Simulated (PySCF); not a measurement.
A geometry optimisation, step by step.

cis-PtCl2(CNMe)2, C₄H₆Cl₂N₂Pt (singlet state).
Bonds: Pt1–Cl2, Pt1–Cl3, Pt1–C4, Pt1–C10, C4–N5, N5–C6, C10–N11, N11–C12. Hydrogens: H7, H8, H9 on C6; H13, H14, H15 on C12.

Computed by this run: PySCF 2.14.0, PBE0-D3(BJ)/def2-SVP geometry optimisation, gas phase, def2 core potentials past Kr; density fitting, grid level 1; the optimiser is geomeTRIC in internal coordinates, started from a GFN2-xTB structure with every atom displaced at random (about 0.03 Å). The frame can shift and turn from step to step; on so coarse a grid that alone can change the energy by a few meV, and forces under 0.02 eV/Å are noise.

Step 0: E = -35489.6166 eV, largest atomic force 9.075 eV/Å
```
atom  x, y, z in Å  |  force x, y, z in eV/Å
Pt1     0.978    0.887    0.012   -2.571   1.621  -0.066
Cl2     3.151    0.975   -0.024    3.033   0.077  -0.011
Cl3     0.795    3.207   -0.035    0.260   0.684  -0.008
C4     -0.890    1.191   -0.002   -8.807   2.187  -0.091
N5     -2.090    1.559   -0.025    8.088  -2.827   0.092
C6     -3.370    2.143    0.004    2.306   0.170   0.812
H7     -3.249    3.211   -0.007   -0.108   0.949  -0.069
H8     -3.839    1.832    0.899   -0.940  -0.308   1.377
H9     -3.910    1.801   -0.811   -1.484  -0.650  -2.056
C10     1.213   -0.939    0.034    0.130  -0.736  -0.011
N11     1.635   -2.015    0.022    0.000  -0.633   0.192
C12     2.312   -3.241    0.012   -5.250  -1.103  -0.157
H13     3.290   -3.061   -0.081    4.530   0.538  -0.246
H14     1.919   -3.808   -0.858    0.422  -0.014   0.167
H15     2.024   -3.819    0.904    0.391   0.047   0.075
```

Step 1: E = -35490.4121 eV, largest atomic force 3.961 eV/Å
```
atom  x, y, z in Å  |  force x, y, z in eV/Å
Pt1     1.010    0.970    0.011   -1.672   1.381  -0.072
Cl2     3.218    1.125   -0.026    2.085  -0.215   0.004
Cl3     0.941    3.305   -0.034   -0.097   0.276   0.005
C4     -0.877    1.213   -0.001   -3.907   0.655  -0.029
N5     -2.034    1.516   -0.023    3.448  -0.971   0.049
C6     -3.337    2.053    0.006    1.421  -0.058   0.463
H7     -3.261    3.135   -0.005   -0.113   0.543  -0.069
H8     -3.809    1.724    0.913   -0.575  -0.159   0.779
H9     -3.880    1.687   -0.829   -0.833  -0.321  -1.139
C10     1.214   -0.882    0.032    0.377  -0.692  -0.021
N11     1.595   -1.980    0.022   -0.095  -0.149   0.155
C12     2.219   -3.240    0.011   -3.054  -0.396  -0.267
H13     3.246   -3.102   -0.084    2.311   0.081  -0.046
H14     1.811   -3.797   -0.854    0.343  -0.014   0.083
H15     1.913   -3.804    0.905    0.360   0.039   0.105
```

Step 2: E = -35490.4613 eV, largest atomic force 5.179 eV/Å
```
atom  x, y, z in Å  |  force x, y, z in eV/Å
Pt1     0.982    1.022    0.005   -1.120  -0.504  -0.030
Cl2     3.274    0.792   -0.018    0.981   0.641  -0.002
Cl3     0.607    3.337   -0.028    0.705   0.594  -0.008
C4     -0.925    1.280   -0.002    4.676  -1.571   0.052
N5     -2.017    1.563   -0.018   -5.055   1.124   0.011
C6     -3.324    2.096    0.013    0.177  -0.232   0.043
H7     -3.263    3.195   -0.003   -0.015  -0.046  -0.048
H8     -3.832    1.770    0.936    0.032   0.056  -0.087
H9     -3.897    1.730   -0.855    0.047   0.108   0.064
C10     1.292   -0.861    0.020    0.052  -0.522  -0.021
N11     1.662   -1.969    0.014   -0.343   0.094   0.042
C12     2.249   -3.253    0.005   -0.386   0.211  -0.172
H13     3.342   -3.153   -0.080   -0.047  -0.049   0.114
H14     1.863   -3.824   -0.853    0.097   0.043  -0.065
H15     1.955   -3.802    0.910    0.200   0.052   0.107
```

Step 3: E = -35490.6741 eV, largest atomic force 2.946 eV/Å
```
atom  x, y, z in Å  |  force x, y, z in eV/Å
Pt1     1.020    1.055    0.004   -0.889  -0.258  -0.036
Cl2     3.324    0.913   -0.021    0.635   0.399   0.005
Cl3     0.741    3.385   -0.029    0.446   0.247  -0.004
C4     -0.892    1.276   -0.001    2.752  -0.861   0.026
N5     -2.004    1.539   -0.017   -2.884   0.604   0.028
C6     -3.322    2.042    0.013    0.143  -0.207   0.048
H7     -3.285    3.142   -0.003   -0.025  -0.047  -0.047
H8     -3.824    1.706    0.935    0.025   0.055  -0.078
H9     -3.886    1.664   -0.855    0.039   0.106   0.056
C10     1.295   -0.834    0.020    0.080  -0.298  -0.019
N11     1.638   -1.949    0.014   -0.198   0.061   0.037
C12     2.193   -3.246    0.005   -0.362   0.162  -0.166
H13     3.288   -3.172   -0.080   -0.054  -0.050   0.111
H14     1.794   -3.809   -0.853    0.095   0.040  -0.065
H15     1.888   -3.788    0.911    0.197   0.048   0.104
```

Step 4: E = -35490.8069 eV, largest atomic force 0.877 eV/Å
```
atom  x, y, z in Å  |  force x, y, z in eV/Å
Pt1     1.068    1.101    0.004   -0.452   0.054  -0.040
Cl2     3.385    1.079   -0.025    0.286   0.111   0.012
Cl3     0.909    3.439   -0.029    0.144   0.019   0.002
C4     -0.843    1.271    0.002    0.843  -0.245  -0.001
N5     -1.977    1.503   -0.013   -0.838   0.144   0.040
C6     -3.308    1.961    0.013    0.090  -0.146   0.048
H7     -3.308    3.061   -0.003   -0.030  -0.017  -0.043
H8     -3.802    1.612    0.932    0.003   0.034  -0.035
H9     -3.858    1.569   -0.856    0.012   0.076   0.015
C10     1.302   -0.791    0.018    0.086  -0.008  -0.014
N11     1.605   -1.916    0.014   -0.068  -0.093   0.029
C12     2.109   -3.230    0.004   -0.295   0.062  -0.137
H13     3.205   -3.199   -0.079   -0.025  -0.047   0.091
H14     1.691   -3.778   -0.854    0.079   0.026  -0.050
H15     1.791   -3.759    0.914    0.165   0.031   0.082
```

Step 5: E = -35490.8384 eV, largest atomic force 0.347 eV/Å
```
atom  x, y, z in Å  |  force x, y, z in eV/Å
Pt1     1.121    1.166    0.000   -0.036   0.032  -0.017
Cl2     3.453    1.193   -0.029    0.020  -0.016   0.009
Cl3     1.020    3.500   -0.027   -0.011  -0.008   0.002
C4     -0.787    1.285    0.006    0.345  -0.034  -0.022
N5     -1.933    1.472   -0.005   -0.337   0.035   0.047
C6     -3.282    1.869    0.015   -0.023  -0.052   0.001
H7     -3.335    2.968   -0.004   -0.008  -0.015  -0.016
H8     -3.771    1.502    0.931    0.025   0.010  -0.033
H9     -3.812    1.462   -0.860    0.028   0.031   0.031
C10     1.330   -0.731    0.012    0.075   0.028  -0.011
N11     1.579   -1.869    0.010   -0.065  -0.044   0.004
C12     2.010   -3.207    0.002   -0.014   0.015  -0.039
H13     3.108   -3.234   -0.071   -0.058  -0.015   0.031
H14     1.578   -3.739   -0.859    0.015   0.022  -0.012
H15     1.687   -3.713    0.923    0.043   0.010   0.024
```

Step 6: E = -35490.8435 eV, largest atomic force 0.165 eV/Å
```
atom  x, y, z in Å  |  force x, y, z in eV/Å
Pt1     1.157    1.206   -0.004    0.052  -0.013  -0.001
Cl2     3.494    1.232   -0.031   -0.038  -0.018   0.004
Cl3     1.059    3.538   -0.026   -0.022  -0.001   0.001
C4     -0.749    1.304    0.007   -0.136   0.052  -0.030
N5     -1.904    1.461    0.000    0.157  -0.033   0.040
C6     -3.264    1.812    0.017   -0.032  -0.003  -0.015
H7     -3.355    2.908   -0.004   -0.001  -0.004  -0.001
H8     -3.743    1.430    0.930    0.006  -0.005  -0.011
H9     -3.776    1.393   -0.861    0.011   0.000   0.017
C10     1.354   -0.693    0.008    0.043   0.027  -0.010
N11     1.567   -1.838    0.007   -0.047   0.006   0.004
C12     1.952   -3.188    0.001    0.065  -0.011   0.003
H13     3.048   -3.255   -0.067   -0.042   0.004   0.000
H14     1.507   -3.706   -0.861   -0.007  -0.001   0.003
H15     1.621   -3.681    0.927   -0.011   0.000  -0.003
```

Step 7: E = -35490.8451 eV, largest atomic force 0.078 eV/Å
```
atom  x, y, z in Å  |  force x, y, z in eV/Å
Pt1     1.188    1.241   -0.007    0.074  -0.022   0.006
Cl2     3.526    1.263   -0.033   -0.046  -0.011   0.002
Cl3     1.087    3.573   -0.026   -0.018  -0.003  -0.001
C4     -0.716    1.325    0.007   -0.037   0.026  -0.026
N5     -1.874    1.453    0.005    0.042   0.003   0.029
C6     -3.244    1.761    0.018   -0.022   0.017  -0.016
H7     -3.372    2.853   -0.002    0.002  -0.001   0.005
H8     -3.714    1.362    0.929   -0.002  -0.010   0.001
H9     -3.740    1.327   -0.862    0.001  -0.014   0.004
C10     1.374   -0.659    0.004    0.014   0.024  -0.008
N11     1.556   -1.809    0.006   -0.018   0.009   0.001
C12     1.900   -3.170    0.002    0.066  -0.015   0.022
H13     2.994   -3.270   -0.064   -0.013   0.008  -0.012
H14     1.443   -3.675   -0.861   -0.015  -0.008   0.007
H15     1.557   -3.651    0.929   -0.029  -0.004  -0.013
```

Step 8: E = -35490.8455 eV, largest atomic force 0.059 eV/Å
```
atom  x, y, z in Å  |  force x, y, z in eV/Å
Pt1     1.206    1.257   -0.009    0.022  -0.012   0.005
Cl2     3.541    1.273   -0.034   -0.015   0.001   0.001
Cl3     1.098    3.589   -0.027   -0.002   0.004  -0.001
C4     -0.700    1.340    0.006   -0.055   0.001  -0.017
N5     -1.859    1.453    0.008    0.053   0.015   0.019
C6     -3.235    1.735    0.019    0.002   0.010  -0.008
H7     -3.384    2.825   -0.001    0.001   0.001   0.003
H8     -3.698    1.326    0.928   -0.004  -0.008   0.004
H9     -3.720    1.292   -0.863   -0.004  -0.012  -0.004
C10     1.385   -0.642    0.003   -0.004   0.005  -0.006
N11     1.552   -1.794    0.005    0.003   0.001   0.000
C12     1.877   -3.160    0.002    0.021  -0.003   0.014
H13     2.969   -3.277   -0.063    0.006   0.004  -0.008
H14     1.411   -3.659   -0.860   -0.007  -0.004   0.004
H15     1.524   -3.636    0.929   -0.015  -0.002  -0.008
```

Step 9: E = -35490.8456 eV, largest atomic force 0.025 eV/Å
```
atom  x, y, z in Å  |  force x, y, z in eV/Å
Pt1     1.208    1.260   -0.009   -0.001  -0.001   0.001
Cl2     3.543    1.275   -0.035    0.001   0.002   0.001
Cl3     1.100    3.593   -0.028    0.002   0.001  -0.001
C4     -0.697    1.344    0.006    0.002  -0.013  -0.010
N5     -1.856    1.456    0.009   -0.004   0.021   0.013
C6     -3.234    1.731    0.019    0.005  -0.002  -0.002
H7     -3.390    2.819    0.000   -0.001   0.000   0.001
H8     -3.695    1.318    0.928   -0.002  -0.003   0.001
H9     -3.716    1.284   -0.862   -0.002  -0.004  -0.002
C10     1.386   -0.639    0.003   -0.006  -0.002  -0.005
N11     1.552   -1.792    0.005    0.007   0.001   0.000
C12     1.875   -3.159    0.003   -0.002   0.002   0.005
H13     2.966   -3.277   -0.063    0.005   0.000  -0.001
H14     1.407   -3.656   -0.859   -0.001  -0.001   0.001
H15     1.518   -3.633    0.928   -0.002  -0.001  -0.001
```

**Question.** Summarise the path.

**Answer.** The energy falls by 28.34 kcal/mol from step 0 to step 9; nine tenths of that is first reached at step 4. It falls at every step. The largest force goes from 9.075 to 0.025 eV/Å. Among the bonds Pt1–Cl2 changes most, from 2.175 to 2.335 Å; the atoms move by 0.437 Å rms after alignment.

**Question.** Follow the three bonds and two angles with the largest change from start to end.

**Answer.** 
| step | E above end (kcal/mol) | largest force (eV/Å) | Pt1–Cl2 (Å) | C12–H13 (Å) | C4–N5 (Å) | Pt1–C10–N11 (°) | Cl2–Pt1–C4 (°) |
| --- | --- | --- | --- | --- | --- | --- | --- |
| 0 | 28.34 | 9.075 | 2.175 | 0.999 | 1.256 | 165.9 | 168.3 |
| 1 | 10.00 | 3.961 | 2.213 | 1.041 | 1.197 | 167.1 | 168.6 |
| 2 | 8.86 | 5.179 | 2.304 | 1.101 | 1.128 | 170.9 | 177.9 |
| 3 | 3.95 | 2.946 | 2.309 | 1.101 | 1.143 | 171.2 | 176.8 |
| 4 | 0.89 | 0.877 | 2.317 | 1.100 | 1.158 | 172.0 | 175.4 |
| 5 | 0.17 | 0.347 | 2.333 | 1.101 | 1.162 | 173.9 | 175.8 |
| 6 | 0.05 | 0.165 | 2.337 | 1.101 | 1.166 | 175.3 | 176.4 |
| 7 | 0.01 | 0.078 | 2.338 | 1.100 | 1.165 | 176.5 | 176.9 |
| 8 | 0.00 | 0.059 | 2.336 | 1.100 | 1.165 | 177.1 | 177.1 |
| 9 | 0.00 | 0.025 | 2.335 | 1.100 | 1.164 | 177.2 | 177.1 |

What follows is the cost of the whole optimisation. On an Intel Xeon Platinum 8259CL at 2.50 GHz with one thread, no GPU, shared host, this took 4.5 min and 0.81 GiB of memory at its peak.
